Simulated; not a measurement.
Values are calculated unless marked as measured or tabulated.
Q: These are the eigenvalues of the occupied orbitals of an atom or ion with whole-number occupations (eV). Code: a radial shooting solver on a logarithmic mesh with Libxc functionals. Model: Dirac Kohn-Sham, exchange-only PBE, spin-unpolarised, spherical densities, finite nucleus; Fermi nuclear charge, rms radius of each element as measured or else 0.836 A^(1/3) + 0.57 fm.

1s1/2: -154278.2
2s1/2: -30964.69
2p1/2: -30067.82
2p3/2: -23236.92
3s1/2: -8830.346
3p1/2: -8407.570
3p3/2: -6783.823
3d3/2: -6121.845
3d5/2: -5817.092
4s1/2: -3097.083
4p1/2: -2897.262
4p3/2: -2443.294
4d3/2: -2129.497
4d5/2: -2049.467
4f5/2: -1638.234
4f7/2: -1615.127
5s1/2: -1409.192
5p1/2: -1320.668
5p3/2: -1177.216
5d3/2: -1041.073

Which element is it, and in what charge state? The configuration may be excited. Open shells, if any, fill j = l - 1/2 first.

A: Z = 103, lawrencium, charge +33: Lr33+ in [Xe] 4f14 5d2. The list shows which subshells hold electrons but not how many an open one holds; the 1s level, -5669.6 hartree, gives Z - s = 106.5 by -(Z - s)^2/2, which with screening and relativity narrows Z to a few neighbours, and the depths of the outer levels then fix element, charge and occupations together.

Timing: the calculation behind this took 0.13 s (wall time) on one thread (processor not recorded).
